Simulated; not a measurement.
Reaction (formal hydrolysis of the Si–C bond): `O=C[SiH2][SnH2][OH]` + H₂O → `O[SiH2][SnH2][OH]` + `C=O`

Program: an electronic-structure code. Geometries: PBE0-D4/def2-TZVP. ΔE: electronic, gas phase. CBS: MP2 limit from def2 TZ/QZ plus the TZ coupled-cluster correction, frozen cores. This one scheme is used for every species. DFT in def2-TZVPP. B3LYP here is the variant with VWN-RPA as its local correlation; programs differ in this. def2 core potentials past Kr. For Sn outer-core shells are correlated without core-valence functions, which leaves a few kJ/mol of doubt a bond. Each species was taken in one conformer, which may not be the lowest.

```json
{"level": "B3LYP-D4", "ΔE (kJ/mol)": "-84.6", "difference from CCSD(T)/CBS": "-2.9"}
{"level": "r2SCANh-D4", "ΔE (kJ/mol)": "-84.3", "difference from CCSD(T)/CBS": "-2.6"}
{"level": "PBE-QIDH", "ΔE (kJ/mol)": "-85.3", "difference from CCSD(T)/CBS": "-3.6"}
{"level": "PBE", "ΔE (kJ/mol)": "-75.2", "difference from CCSD(T)/CBS": "6.5"}
{"level": "revPBE", "ΔE (kJ/mol)": "-78.7", "difference from CCSD(T)/CBS": "3.0"}
{"level": "CAM-B3LYP", "ΔE (kJ/mol)": "-93.1", "difference from CCSD(T)/CBS": "-11.4"}
{"level": "HF/def2-TZVPP", "ΔE (kJ/mol)": "-110.0", "difference from CCSD(T)/CBS": "-28.3"}
{"level": "SCS-MP2/def2-TZVPP", "ΔE (kJ/mol)": "-92.8", "difference from CCSD(T)/CBS": "-11.1"}
{"level": "HF/def2-QZVPP", "ΔE (kJ/mol)": "-111.1", "difference from CCSD(T)/CBS": "-29.4"}
{"level": "CCSD/CBS(def2)", "ΔE (kJ/mol)": "-86.4", "difference from CCSD(T)/CBS": "-4.7"}
{"level": "CCSD(T)/CBS", "ΔE (kJ/mol)": "-81.7", "difference from CCSD(T)/CBS": "0"}
```

**Question.** What do rigid-rotor, harmonic-oscillator terms from PBE0-D4/def2-TZVP frequencies (298.15 K, 1 bar) make of the CCSD(T)/CBS value? (An estimate is asked.)

**Answer.** The calculation gave: ΔZPE = +1.3 kJ/mol, ΔH = -81.7 kJ/mol, ΔS = 14 J/(mol·K), ΔG = -85.8 kJ/mol. Modes under 50 cm⁻¹ make the entropy rough.

Largest T1 diagnostic among the species: 0.015.

Leaving LDA and LC-ωPBE aside and taking each functional with its dispersion term where it has one, the values, not all of them listed here, spread over 22.1 kJ/mol, from BHLYP-D4 to revPBE-D4. LDA lies +7.1 kJ/mol from PBE without D4. From PBE to PBE0 (25 % exact exchange), in def2-TZVPP and without D4, ΔE moves by −5.5 kJ/mol. At CCSD(T), def2-SVP lies +7.1 kJ/mol from the extrapolated value and def2-TZVPP −1.9 kJ/mol.

CCSD(T)/CBS has its own doubt, a few kJ/mol and more with outer-core shells, so smaller differences from it don't rank the levels.

Wall times of runs on species here (3 to 11 atoms): revPBE-D4/def2-TZVPP single point (4 runs), 0.2 to 2 s each on 2 to 4 threads; BHLYP-D4/def2-TZVPP single point (4 runs), 0.25 to 3.3 s each on 2 to 4 threads; CCSD(T)/def2-SVP single point (4 runs), 0.15 to 9 s each on 2 to 4 threads; LC-wPBE/def2-TZVPP single point (2 runs), 1.6 to 2.5 s each on 4 threads; PBE0-D4/def2-TZVP relaxation (4 runs), 0.8 to 84 s each on 2 to 4 threads; CCSD(T)/def2-TZVPP single point (4 runs), 0.3 s to 4.6 min each on 2 to 4 threads. The processor was Arm Neoverse V2 (where recorded). Some hosts were shared, so the times are rough. The program was a development build.
